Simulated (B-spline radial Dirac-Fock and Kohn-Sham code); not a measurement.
**X-ray form factors of hassium in several charge states**

The computed values come from an atomic code on a B-spline grid: Dirac-Fock orbitals of the configuration average with a finite nucleus.

Configurations: Hs⁶²⁺ [Kr] 4d10; Hs⁶³⁺ [Kr] 4d9; Hs⁶⁴⁺ [Kr] 4d8; Hs⁶⁷⁺ [Kr] 4d5; Hs⁶⁸⁺ [Kr] 4d4. The first column is f₀ of Hs⁶²⁺, the others are differences from it.

| s (Å⁻¹) | Hs⁶²⁺ | Δ Hs⁶³⁺ | Δ Hs⁶⁴⁺ | Δ Hs⁶⁷⁺ | Δ Hs⁶⁸⁺ |
| --- | --- | --- | --- | --- | --- |
| 0 | 46.000 | -1.000 | -2.000 | -5.000 | -6.000 |
| 0.05 | 45.971 | -0.998 | -1.997 | -4.993 | -5.991 |
| 0.1 | 45.884 | -0.994 | -1.988 | -4.970 | -5.965 |
| 0.15 | 45.740 | -0.986 | -1.973 | -4.934 | -5.921 |
| 0.2 | 45.540 | -0.976 | -1.952 | -4.882 | -5.860 |
| 0.25 | 45.284 | -0.962 | -1.925 | -4.817 | -5.783 |
| 0.3 | 44.975 | -0.946 | -1.893 | -4.739 | -5.689 |
| 0.35 | 44.614 | -0.927 | -1.855 | -4.647 | -5.580 |
| 0.4 | 44.203 | -0.906 | -1.813 | -4.544 | -5.457 |
| 0.45 | 43.744 | -0.882 | -1.766 | -4.429 | -5.320 |
| 0.5 | 43.240 | -0.856 | -1.715 | -4.303 | -5.171 |
| 0.6 | 42.108 | -0.799 | -1.600 | -4.024 | -4.838 |
| 0.7 | 40.831 | -0.735 | -1.474 | -3.714 | -4.468 |
| 0.8 | 39.436 | -0.667 | -1.338 | -3.381 | -4.071 |
| 0.9 | 37.949 | -0.596 | -1.197 | -3.035 | -3.658 |
| 1 | 36.398 | -0.524 | -1.055 | -2.682 | -3.237 |
| 1.1 | 34.810 | -0.453 | -0.913 | -2.332 | -2.818 |
| 1.2 | 33.211 | -0.384 | -0.776 | -1.992 | -2.411 |
| 1.4 | 30.069 | -0.259 | -0.524 | -1.364 | -1.658 |
| 1.6 | 27.124 | -0.154 | -0.315 | -0.837 | -1.025 |
